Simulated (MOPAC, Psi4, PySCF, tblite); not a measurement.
Dimer CH3F ··· Br- (SMILES CF and [Br-]) (charge -1) at R = 3.98 Å between the centres of mass, closest contact 3.07 Å (lowest of the rigid-body minima from ten starts at GFN2-xTB). Geometry in Å and degrees:

```
C
F 1 1.3892
H 1 1.0908 2 108.81
H 1 1.0908 3 110.12 2 119.19
H 1 1.0908 3 110.12 4 121.62
Br 5 3.0672 1 89.16 3 -60.82
```

Levels: GFN2-xTB (tblite); SAPT0/jun-cc-pVDZ, frozen core (Psi4); PBE0/def2-TZVPD, counterpoise-corrected (Psi4); PBE0-D3(BJ)/def2-TZVPD, counterpoise-corrected (Psi4); PBE/def2-TZVPD, counterpoise-corrected (Psi4); PBE-D3(BJ)/def2-TZVPD, counterpoise-corrected (Psi4); HF/aug-cc-pVTZ, counterpoise-corrected (Psi4); MP2/aug-cc-pVTZ = DF-MP2/aug-cc-pVTZ, frozen core, counterpoise-corrected in Psi4; SCS-MP2/aug-cc-pVTZ = DF-SCS-MP2/aug-cc-pVTZ, frozen core, counterpoise-corrected in Psi4 1.11; AM1, restricted, heats of formation (MOPAC); PM6, restricted, heats of formation (MOPAC); RKS-B3LYP/6-31G* = restricted B3LYP/6-31G*, spherical d, no counterpoise correction in PySCF; RHF/LANL2DZ = PySCF 2.14.0 with restricted Hartree-Fock/LANL2DZ, with its core potentials past Ne, no counterpoise correction; RMP2/6-31G* = restricted MP2 (frozen core)/6-31G*, spherical d, no counterpoise correction (PySCF 2.14.0); RKS-B3LYP/LANL2DZ = restricted B3LYP/LANL2DZ, with its core potentials past Ne, no counterpoise correction in PySCF.

### Question
What interaction energy does each level give?

### Answer

| method | E_int / kcal/mol |
|---|---|
| RKS-B3LYP/LANL2DZ | -10.21 |
| RHF/LANL2DZ | -9.48 |
| GFN2-xTB | -8.57 |
| PM6 | -8.09 |
| MP2/aug-cc-pVTZ | -7.94 |
| PBE0-D3(BJ)/def2-TZVPD | -7.90 |
| SAPT0/jun-cc-pVDZ | -7.83 |
| PBE-D3(BJ)/def2-TZVPD | -7.72 |
| RMP2/6-31G* | -7.60 |
| SCS-MP2/aug-cc-pVTZ | -7.20 |
| PBE0/def2-TZVPD | -7.10 |
| RKS-B3LYP/6-31G* | -6.88 |
| PBE/def2-TZVPD | -6.87 |
| AM1 | -6.07 |
| HF/aug-cc-pVTZ | -5.38 |
